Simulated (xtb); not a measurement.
CCl$_{3}$ (SMILES Cl[C-](Cl)Cl), charge -1, singlet, geometry from GFN2-xTB.

The xtb input:
```
$ xtb mol.xyz --gfn 2 --chrg -1 --etemp 1000 --json

# file mol.xyz
4

C     -0.01109338    -0.01005188     0.65819826
Cl     0.00076126     1.66832402    -0.05198398
Cl     1.44532711    -0.83228868    -0.06582593
Cl    -1.44217306    -0.83248762    -0.11449536
```

Question: What does this run give for the partial charges in atom order, total energy (a free energy at this electronic temperature)?

Answer: 
- partial charges in atom order: C1 -0.01, Cl2 -0.33, Cl3 -0.33, Cl4 -0.33
- total energy (a free energy at this electronic temperature): -15.996802 Ha
